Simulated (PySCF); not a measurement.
At⁺ (astatine, charge +1) across methods

[Xe] 4f14 5d10 6s2 6p3 7s1, high-spin 5S determinant (an excited configuration). Calculation: PySCF 2.14, in aug-cc-pVQZ-PP with ECP60MDF; a scalar-relativistic core potential.

```
 method  E (hartree)  mean ε 6s β (eV)  mean ε 6p α (eV)  mean ε 7s α (eV)  Σ⟨r²⟩ (bohr²)   ⟨S²⟩
   TPSS    -261.7079           -29.682           -18.337            -7.114          73.61  6.001
    PBE    -261.8175           -29.805           -18.236            -7.244          73.38  6.001
   PBE0    -261.8020           -30.914           -19.605            -7.707          73.67  6.001
    UHF   -260.73919           -32.832           -22.943            -8.748          75.97  6.003
    LDA    -261.4642           -30.333           -18.325            -7.440          72.98  6.001
 r2SCAN    -261.9041           -29.886           -18.867            -7.221          74.13  6.002
  B3LYP    -261.8728           -30.957           -19.170            -7.591          73.72  6.001
   BP86    -261.9514           -30.029           -18.313            -7.410          73.04  6.001
r2SCANh    -261.8838           -30.335           -19.342            -7.414          74.14  6.002
```

Energies and moments cover only the electrons outside the core potential. Spin-orbit coupling, which splits the p, d and f shells strongly at this Z, is absent. Spin-orbit coupling is strong in this species (close to jj coupling), so the high-spin LS determinant is a model state, not a physical level. The outer electron is Rydberg-like, and this basis confines it to a smaller radius and binds it less than a complete one would.
